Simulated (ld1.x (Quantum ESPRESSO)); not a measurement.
**Building the PAW potential for carbon (PBE, non-relativistic).**

```
Element                 : carbon
Generator               : ld1.x (Quantum ESPRESSO) 7.5
Type                    : PAW
Functional              : PBE
Relativity              : non-relativistic
Frozen core             : [He]
Valence charge          : 4
Reference configuration : 2s2 2p1 (charge +1)
Partial waves           : 2s (bound): rcut 0.65, rcutus 0.80 bohr; 2s channel at -0.4 Ry: rcut 0.65, rcutus 0.80 bohr; 2p (bound): rcut 1.75, rcutus 2.25 bohr; 2p channel at 2.15 Ry: rcut 1.75, rcutus 2.25 bohr; 3d channel at 0.45 Ry: rcut 2.30, rcutus 2.50 bohr; 3d channel at 2.55 Ry: rcut 2.30, rcutus 2.50 bohr
Local potential         : all-electron potential smoothed inside 1.85 bohr (lloc = -1)
Core correction         : Bessel-smoothed model core inside 0.50 bohr
Augmentation charge     : BESSEL, radius 0.45 bohr
```

All-electron outer shells of the reference configuration (PBE, non-relativistic, ld1.x):

| shell | level (eV) | outermost node (bohr) | outermost maximum (bohr) |
| --- | --- | --- | --- |
| 2s | -25.74 | 0.38 | 1.17 |
| 2p | -17.01 | – | 1.11 |

Q: Does this generation succeed?

A: No. ld1.x (Quantum ESPRESSO) 7.5 stopped with "run_pseudo: Errors in PS-KS equation": the pseudo-atom solver did not find the valence states with the expected number of nodes, which is the usual sign of a ghost state. Before that it printed "Warning: n=1, l=0 expected 0 nodes, found 1".

Cost: the run behind this lasted 0.38 s of wall time on one thread (processor not recorded).
